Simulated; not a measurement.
Computed with an electronic-structure code on PBE0-D4/def2-TZVP structures; ΔE is electronic, products minus reactants. CCSD(T)/CBS adds triple-zeta CCSD(T) − MP2 to the extrapolated MP2 energy (def2 sets, frozen cores). Functionals use def2-TZVPP. For Se outer-core shells are correlated without core-valence functions, which leaves a few kJ/mol of doubt a bond. Scalar relativity is left out up to krypton. Each species was taken in one conformer, which may not be the lowest.

Reaction (substitution at a C–Se bond): `CC(=O)[SeH]` + `CCC(C)(C)O` → `CCC(C)(C)OC(C)=O` + H₂Se

`CC(=O)[SeH]`:

Z-matrix (Å, degrees):
```
C
C 1 1.500
H 1 1.090 2 109.1
H 1 1.092 2 110.0 3 120.7
H 1 1.092 2 110.0 3 -120.7
O 2 1.192 1 124.9 3 0.2
Se 2 1.953 1 116.4 3 -179.8
H 7 1.469 2 95.8 1 0.0
```

`CCC(C)(C)O`:

Cartesian coordinates in Å:
```
C -0.244 -1.827 0.720
C 0.151 -0.420 1.129
C 0.140 0.625 0.016
C 1.140 0.290 -1.082
C -1.254 0.813 -0.567
O 0.543 1.826 0.672
H -0.205 -2.497 1.581
H 0.427 -2.237 -0.039
H -1.262 -1.868 0.324
H -0.516 -0.058 1.918
H 1.158 -0.424 1.557
H 2.140 0.171 -0.659
H 1.175 1.095 -1.823
H 0.872 -0.627 -1.610
H -1.253 1.625 -1.301
H -1.964 1.067 0.223
H -1.605 -0.087 -1.078
H 0.557 2.532 0.019
```

`CCC(C)(C)OC(C)=O`:

Z-matrix (Å, degrees):
```
C
C 1 1.518
H 1 1.092 2 111.0
H 1 1.092 2 110.4 3 -119.5
H 1 1.092 2 112.0 3 120.9
C 2 1.528 1 115.6 3 -55.8
H 2 1.095 1 109.6 3 65.7
H 2 1.095 1 110.0 3 -177.5
C 6 1.519 2 109.5 1 179.1
C 6 1.520 2 111.8 1 -56.6
O 6 1.458 2 103.3 1 62.2
H 9 1.092 6 110.3 2 -57.8
H 9 1.089 6 111.3 2 -179.0
H 9 1.092 6 109.3 2 61.0
H 10 1.088 6 111.1 2 -174.0
H 10 1.091 6 111.0 2 65.0
H 10 1.093 6 109.2 2 -54.0
C 11 1.335 6 121.6 2 -179.8
O 18 1.203 11 125.4 6 -0.3
C 18 1.501 11 110.2 6 179.5
H 20 1.087 18 109.5 11 176.9
H 20 1.091 18 110.1 11 55.5
H 20 1.092 18 109.7 11 -62.4
```

H₂Se:

```xyz
3

Se    0.220   -0.222    0.609
H    -0.740    0.798    0.174
H     0.520   -0.576   -0.783
```

CCSD(T)/CBS gives -38.3 kJ/mol.

Another level gave -46.6 kJ/mol. Which?
A. CCSD(T)/def2-TZVPP
B. r2SCAN-D4/def2-TZVPP
C. HF/def2-TZVPP
D. ωB97M-V/def2-TZVPP

D. ωB97M-V -46.6, CCSD(T)/def2-TZVPP -42.4, r2SCAN-D4 -37.9, HF/def2-TZVPP -55.0 kJ/mol.

Largest T1 diagnostic among the species: 0.014.

From PBE to PBE0 (25 % exact exchange), in def2-TZVPP and without D4, ΔE moves by −9.6 kJ/mol. The D4 term adds −5.4 kJ/mol with B3LYP and −4.1 kJ/mol with PBE0; it sums over pairs of atoms, weighted by their polarisabilities, and B3LYP, whose exchange is more repulsive, gets the larger term.

B3LYP here is the variant with VWN-RPA as its local correlation; programs differ in this.

CCSD(T)/CBS has its own doubt, a few kJ/mol and more with outer-core shells, so smaller differences from it don't rank the levels.

Wall-clock times of runs on species here (3 to 23 atoms): PBE0-D4/def2-TZVPP single point (4 runs), 0.56 to 23 s each on 2 to 5 threads, plus one NVIDIA H100 GPU for 2 of the runs; r2SCAN-D4/def2-TZVPP single point (4 runs), 1.3 to 31 s each on 2 to 5 threads, plus one NVIDIA H100 GPU for 2 of the runs; wB97M-V/def2-TZVPP single point (4 runs), 1.8 to 29 s each on 2 to 5 threads, plus one NVIDIA H100 GPU for 2 of the runs; PBE0-D4/def2-TZVP relaxation (4 runs), 3.7 to 72 s each on 2 to 5 threads, plus one NVIDIA H100 GPU for 2 of the runs; CCSD(T)/def2-TZVPP single point (4 runs), 1.4 s to 2.1 min each on 2 to 5 threads, plus one NVIDIA H100 GPU for 2 of the runs; PBE0-D4/def2-TZVP vibrational analysis (2 runs), 4.5 s to 2.4 min each on 2 threads. They ran on AMD EPYC 7R13 or Arm Neoverse V1. The hosts and some GPUs were shared with other jobs. The program was a development build.
